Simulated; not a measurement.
Consider the formal exchange of groups at the Si–O bond: `CO[SiH](F)SC` + `C/C=C(\F)[SiH3]` → `CS[SiH](F)[SiH3]` + `C/C=C(\F)OC`.

Program: an electronic-structure code. Geometries: PBE0-D4/def2-TZVP. ΔE: electronic, gas phase. CCSD(T)/CBS is the MP2 limit (def2-TZVPP, def2-QZVPP) plus CCSD(T) − MP2 in def2-TZVPP, frozen cores. Double bonds are as drawn, so ΔE can hold a change between cis and trans. DFT in def2-TZVPP. B3LYP here is the variant with VWN-RPA as its local correlation; programs differ in this. One conformer a species, not always the lowest.

(1) Is it downhill or uphill in electronic energy at CCSD(T)/CBS, and by how much? (Best estimate.)

(2) What do these levels give: PBE-D4, PBE0-D4, ωB97X-V, ωB97M-V, PBE, PBE0, B3LYP, SCS-MP2/def2-TZVPP, HF/def2-QZVPP, SCS-MP2/def2-QZVPP, MP2/CBS(def2), CCSD/CBS(def2)? (Best estimate.)

Largest T1 diagnostic among the species: 0.012.

Results:

(1) The program gave: Uphill: ΔE = +155.8 kJ/mol.

(2) The program gave: PBE-D4 123.1, PBE0-D4 130.5, ωB97X-V 143.4, ωB97M-V 152.5, PBE 121.4, PBE0 129.2, B3LYP 144.9, SCS-MP2/def2-TZVPP 161.2, HF/def2-QZVPP 165.1, SCS-MP2/def2-QZVPP 164.7, MP2/CBS(def2) 165.3, CCSD/CBS(def2) 158.3 kJ/mol.

From PBE to PBE0 (25 % exact exchange), in def2-TZVPP and without D4, ΔE moves by +7.7 kJ/mol.

Wall times of runs on species here: CCSD(T)/def2-TZVPP single point (4 runs), 13 s to 5.7 min each. They ran on 2 to 4 threads of various AMD EPYC, Arm Neoverse and Intel Xeon processors, plus one NVIDIA H100 GPU for one of the runs. Shared hosts and GPUs; development build.
